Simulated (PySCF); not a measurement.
## Computed vibrations of Ac(HCOO)3

Ac(HCOO)3 (singlet). PySCF 2.14.0, RKS PBE, Ac Stuttgart RSC 1997 with ECP60, O def2-SVP, C def2-SVP, H def2-SVP; non-relativistic Hamiltonian with scalar-relativistic core potentials where named; density fitting; no spin-orbit coupling. Central differences of gradients.

```xyz
13

Ac    0.0000    0.0000    0.0000
O     2.2855    0.0000    1.1186
O     2.2855    0.0000   -1.1186
C     2.8984    0.0000    0.0000
H     4.0197    0.0000    0.0000
O    -1.1427    1.9793    1.1186
O    -1.1427    1.9793   -1.1186
C    -1.4492    2.5101    0.0000
H    -2.0098    3.4811    0.0000
O    -1.1427   -1.9793    1.1186
O    -1.1427   -1.9793   -1.1186
C    -1.4492   -2.5101    0.0000
H    -2.0098   -3.4811    0.0000
```

Run from Python with OMP_NUM_THREADS=4. Where DIIS fails, smearing, a level shift and second-order steps follow.
It took 4 min on 4 threads of Arm Neoverse V1, with other jobs on the host.

Task: What are the harmonic wavenumbers and infrared intensities?

Result: Modes are labelled in D3h; negative numbers are unstable modes, those under 60 cm⁻¹ near the noise; a finer grid moves soft modes by up to 10 cm⁻¹.
| cm⁻¹ | km/mol | symmetry |
| --- | --- | --- |
| -58 | – | a1'' |
| -11 | – | e'' |
| -11 | – | e'' |
| 34 | 6.0 | a2'' |
| 58 | 0.6 | e' |
| 58 | 0.6 | e' |
| 190 | 0.0 | a2' |
| 216 | 8.2 | e' |
| 216 | 8.2 | e' |
| 224 | 11.0 | a2'' |
| 239 | 0.0 | e'' |
| 239 | 0.0 | e'' |
| 274 | 0.0 | a1' |
| 285 | 126.1 | e' |
| 285 | 126.1 | e' |
| 773 | 99.0 | e' |
| 773 | 99.0 | e' |
| 784 | 0.0 | a1' |
| 1024 | 0.0 | a2' |
| 1025 | 0.0 | e' |
| 1025 | 0.0 | e' |
| 1308 | 0.0 | e'' |
| 1308 | 0.0 | e'' |
| 1308 | 134.2 | a2'' |
| 1354 | 213.8 | e' |
| 1354 | 213.8 | e' |
| 1360 | 0.0 | a1' |
| 1565 | 0.0 | e'' |
| 1565 | 0.0 | e'' |
| 1577 | 911.7 | a2'' |
| 2941 | 154.8 | e' |
| 2941 | 154.8 | e' |
| 2943 | 0.0 | a1' |

Task: Is this a minimum?

Result: Probably not: 1 unstable, though so soft as to be near the noise (and 2 more above −25 cm⁻¹, within the noise); the lowest moves the atoms so:
```
Ac   0.00  0.00  0.00
O    0.00 -0.41  0.00
O    0.00  0.41  0.00
C    0.00  0.00  0.00
H    0.00  0.00  0.00
O    0.35  0.20  0.00
O   -0.35 -0.20  0.00
C    0.00  0.00  0.00
H    0.00  0.00  0.00
O   -0.35  0.20  0.00
O    0.35 -0.20  0.00
C    0.00  0.00  0.00
H    0.00  0.00  0.00
```
